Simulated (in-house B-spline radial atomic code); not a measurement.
The outermost shell (largest non-relativistic mean radius) with and without relativity; Dirac values are averaged over j. Computed with a B-spline radial code for spherical atoms: non-relativistic Hartree-Fock and Dirac-Hartree-Fock, averages of the configuration (point nuclei without relativity, finite nuclei with it).

```
 ion           configuration  outermost shell  radius non-relativistic (bohr)  radius Dirac (bohr)  radius change (%)  level non-relativistic (eV)  level Dirac (eV)  spin-orbit splitting (eV)
At5+      [Xe] 4f14 5d10 6s2               6s                          1.9962               1.8039             -9.633                      -64.751           -72.272                          -
Rn5+  [Xe] 4f14 5d10 6s2 6p1               6p                          2.1143               2.0372            -3.6499                      -58.874           -60.666                     5.6301
Fr5+  [Xe] 4f14 5d10 6s2 6p2                ?                               ?                    ?                  ?                            ?                 ?                          ?
Ra5+  [Xe] 4f14 5d10 6s2 6p3                ?                               ?                    ?                  ?                            ?                 ?                          ?
Ac5+  [Xe] 4f14 5d10 6s2 6p4               6p                          1.8962               1.8259            -3.7093                      -67.922           -70.102                     8.3687
Th5+  [Xe] 4f14 5d10 6s2 6p5               6p                          1.8349               1.7662            -3.7445                      -70.978            -73.31                     9.4377
Pa5+  [Xe] 4f14 5d10 6s2 6p6               6p                          1.7791               1.7119            -3.7821                      -74.054           -76.552                     10.594
```

Problem. Fill in the row of Fr5+.

Solution. outermost shell: 6p; radius non-relativistic (bohr): 2.0351; radius Dirac (bohr): 1.9606; radius change (%): -3.6604; level non-relativistic (eV): -61.873; level Dirac (eV): -63.783; spin-orbit splitting (eV): 6.4688.

Problem. Fill in the row of Ra5+.

Solution. outermost shell: 6p; radius non-relativistic (bohr): 1.9627; radius Dirac (bohr): 1.8904; radius change (%): -3.6809; level non-relativistic (eV): -64.888; level Dirac (eV): -66.927; spin-orbit splitting (eV): 7.3803.

Problem. Which member changes most?

Solution. Astatine (At5+): its 6s shell contracts by 9.6 %.

Run times: 14 timed runs behind this needed 0.09 to 1.8 s of wall time each (median 0.81 s), on one thread (processor not recorded).
